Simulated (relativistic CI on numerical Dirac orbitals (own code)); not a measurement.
Computed by Dirac-Coulomb-Breit CI, separate exchange-only KLI orbitals for each configuration, model QED, unscaled Slater integrals (own radial code, finite nucleus).

CI space (outside the closed core 1s2): 2s²2p³, 2s2p⁴, 2p⁵, 2s²2p²3s, 2s²2p²3p, 2p⁴3s, 2s²2p²3d, 2p⁴3p, 2p⁴3d, 2s2p³3s, 2s2p³3p, 2s2p³3d, 2s²2p²4s, 2s²2p²4p, 2s²2p²4d, 2s²2p²4f, 2s²2p3s², 2s²2p3s3p, 2s²2p3s3d, 2s²2p²5s, 2s²2p3p², 2s²2p²5p, 2s²2p²5d, 2s²2p²5f, 2s²2p²5g, 2s2p³4s, 2s²2p3p3d, 2s2p³4p, 2s2p³4d, 2s2p²3s², 2s²2p3d², 2s2p³4f, 2s2p²3s3p, 2s2p²3s3d, 2s2p²3p², 2s2p²3p3d. Levels of other configurations are missing.

At this charge energies of transitions that change n are usually good to better than 1 %, and those within a shell (Δn = 0) to a few per cent.

Outline of the computed level scheme of Pa LXXXV. Lowest level of each configuration: 2s²2p³ ²P°3/2 at 0.0 eV; 2s2p⁴ ⁴P5/2 at 4231.1 eV; 2p⁵ ²P°3/2 at 8702.0 eV; 2s²2p²3s ⁴P1/2 at 13212.3 eV; 2s²2p²3p ²P°1/2 at 13361.8 eV; 2s²2p²3d ²D3/2 at 14593.7 eV; 2s2p³3s ⁴P°5/2 at 17419.8 eV; 2s2p³3p ²D5/2 at 17581.0 eV.

Some strong electric-dipole decays among the lowest 45 levels: 2s²2p²3d ²D5/2 → 2s²2p³ ²P°3/2 (3.5e+15 s⁻¹); 2s2p³3p ²P1/2 → 2s²2p³ ²P°3/2 (1.3e+15 s⁻¹); 2s2p³3p ²D5/2 → 2s²2p³ ²P°3/2 (1.3e+15 s⁻¹); 2s2p³3p ²D3/2 → 2s²2p³ ²P°3/2 (8.2e+14 s⁻¹); 2s²2p²3s ⁴P1/2 → 2s²2p³ ²P°3/2 (6.9e+14 s⁻¹); 2s²2p²3d ⁴F3/2 → 2s²2p³ ²P°3/2 (6.9e+14 s⁻¹); 2s²2p²3d ²D3/2 → 2s²2p³ ²P°3/2 (6.1e+14 s⁻¹); 2s²2p²3s ²P1/2 → 2s²2p³ ⁴S°3/2 (5.8e+14 s⁻¹).

LS names give the leading component of a level, which can be under half, so a name can repeat, a term be missing and a line seem to break the LS rules.

Cost: the run behind this took 2 s of wall time on one thread (processor not recorded).
